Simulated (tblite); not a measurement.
Compound: C₇H₆NP.
Bonds: C1–C2, C2–C3 (aromatic), C3–C4 (aromatic), C4–C5 (aromatic), C5–C6 (aromatic), C6–C7, C7–N8 (triple), C6–P9 (aromatic), C2–P9 (aromatic). Hydrogens: H10, H11, H12 on C1; H13 on C3; H14 on C4; H15 on C5.

A start from a force field or distance geometry was refined with GFN2-xTB geometry optimisation, gas phase in tblite. Values at the start:

| coordinate | start |
| --- | --- |
| C1–C2 | 1.467 Å |
| C1–H10 | 1.117 Å |
| C1–H11 | 1.126 Å |
| C2–C3 | 1.372 Å |
| C2–P9 | 1.749 Å |
| C3–C4 | 1.356 Å |
| C3–H13 | 1.114 Å |
| C4–C5 | 1.362 Å |
| C4–H14 | 1.095 Å |
| C5–C6 | 1.374 Å |
| C5–H15 | 1.105 Å |
| C6–C7 | 1.427 Å |
| C6–P9 | 1.749 Å |
| C7≡N8 | 1.164 Å |
| C1–C2–C3 | 122.7° |
| C1–C2–P9 | 121.9° |
| C2–P9–C6 | 110.2° |
| C3–C2–P9 | 115.3° |
| C3–C4–C5 | 126.0° |
| C5–C6–C7 | 121.6° |
| C5–C6–P9 | 115.7° |
| C7–C6–P9 | 122.7° |

Task: How do these coordinates change at the GFN2-xTB level?

Result: 
```json
{"coordinate": "C1–H11", "GFN2-xTB (Å or °)": "1.090", "change": "-0.036"}
{"coordinate": "C1–C2", "GFN2-xTB (Å or °)": "1.502", "change": "+0.035"}
{"coordinate": "C3–C4", "GFN2-xTB (Å or °)": "1.388", "change": "+0.032"}
{"coordinate": "C3–H13", "GFN2-xTB (Å or °)": "1.083", "change": "-0.031"}
{"coordinate": "C1–H10", "GFN2-xTB (Å or °)": "1.088", "change": "-0.029"}
{"coordinate": "C5–H15", "GFN2-xTB (Å or °)": "1.082", "change": "-0.023"}
{"coordinate": "C4–C5", "GFN2-xTB (Å or °)": "1.381", "change": "+0.019"}
{"coordinate": "C6–C7", "GFN2-xTB (Å or °)": "1.410", "change": "-0.017"}
{"coordinate": "C5–C6", "GFN2-xTB (Å or °)": "1.391", "change": "+0.017"}
{"coordinate": "C7≡N8", "GFN2-xTB (Å or °)": "1.148", "change": "-0.016"}
{"coordinate": "C4–H14", "GFN2-xTB (Å or °)": "1.080", "change": "-0.015"}
{"coordinate": "C2–C3", "GFN2-xTB (Å or °)": "1.383", "change": "+0.011"}
{"coordinate": "C6–P9", "GFN2-xTB (Å or °)": "1.752", "change": "+0.003"}
{"coordinate": "C2–P9", "GFN2-xTB (Å or °)": "1.747", "change": "-0.002"}
{"coordinate": "C2–P9–C6", "GFN2-xTB (Å or °)": "100.0", "change": "-10.2"}
{"coordinate": "C5–C6–P9", "GFN2-xTB (Å or °)": "125.5", "change": "+9.8"}
{"coordinate": "C3–C2–P9", "GFN2-xTB (Å or °)": "124.2", "change": "+8.9"}
{"coordinate": "C7–C6–P9", "GFN2-xTB (Å or °)": "116.2", "change": "-6.5"}
{"coordinate": "C1–C2–P9", "GFN2-xTB (Å or °)": "116.8", "change": "-5.1"}
{"coordinate": "C1–C2–C3", "GFN2-xTB (Å or °)": "119.0", "change": "-3.7"}
{"coordinate": "C5–C6–C7", "GFN2-xTB (Å or °)": "118.3", "change": "-3.3"}
{"coordinate": "C3–C4–C5", "GFN2-xTB (Å or °)": "122.8", "change": "-3.2"}
```

The energy falls by 11.7 kcal/mol over 85 L-BFGS steps, the largest force on an atom goes from 2.68 to 0.007 eV/Å, and the atoms move by 0.227 Å rms after alignment. Among the bonds, C1–C2, C1–H11 and C1–H12 change most and about equally (-0.036 to +0.035 Å). Bonds longer at the end by more than 0.005 Å: 5 of 15; shorter: 8. Among the dihedrals that turn most is H12–C1–C2–C3, from 92° to 60°. Rotational constants go from 3179, 996.7, 762.7 to 2910, 1068, 784.8 MHz.

Its GFN2-xTB frequencies are all real (lowest 67 cm⁻¹).

These are computed values.
